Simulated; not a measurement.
One change: `[OH][GeH2][C]1=CN1` becomes `[SiH3]C1=CN1`.

PBE0-D4/def2-TZVP geometries, multiplicity 1. Each molecule was computed in one conformer, which needn't be the lowest.

Scalar relativity is left out up to krypton.

```
                                          property  `[OH][GeH2][C]1=CN1`
size of the dipole moment (ωB97M-V/def2-TZVPP) / D                  0.78
                LUMO energy (PBE0/def2-TZVPP) / eV                 -0.90
             LUMO energy (ωB97M-V/def2-TZVPP) / eV                  1.10
               HOMO–LUMO gap (PBE/def2-TZVPP) / eV                  3.07
                HOMO energy (PBE0/def2-TZVPP) / eV                 -6.20
               LUMO energy (B3LYP/def2-TZVPP) / eV                 -1.14
```

What does the change do to each property? (Best estimate.)

The program gave:
| property | `[SiH3]C1=CN1` | shift |
| --- | --- | --- |
| size of the dipole moment (ωB97M-V/def2-TZVPP) / D | 1.84 | 1.06 |
| LUMO energy (PBE0/def2-TZVPP) / eV | -0.81 | 0.09 |
| LUMO energy (ωB97M-V/def2-TZVPP) / eV | 1.29 | 0.19 |
| HOMO–LUMO gap (PBE/def2-TZVPP) / eV | 3.14 | 0.07 |
| HOMO energy (PBE0/def2-TZVPP) / eV | -6.20 | 0.00 |
| LUMO energy (B3LYP/def2-TZVPP) / eV | -1.03 | 0.11 |

Dipoles are sizes alone; their direction can turn.

B3LYP here is the variant with VWN-RPA as its local correlation; programs differ in this.

Positive LUMOs are unbound, so they and the gaps depend on the basis.

Wall-clock times of runs on species here (9 to 10 atoms): PBE0-D4/def2-TZVPP single point (2 runs), 3 to 3.1 s each on 2 to 4 threads; B97M-V/def2-TZVPP single point, 12 s on 2 threads; PBE0-D4/def2-TZVP relaxation (2 runs), 42 to 46 s each on 2 to 4 threads; PBE0-D4/def2-TZVP vibrational analysis, 2.1 min on 2 threads. The processor was Arm Neoverse V1. The hosts were shared, so the times are rough. The program was a development build.
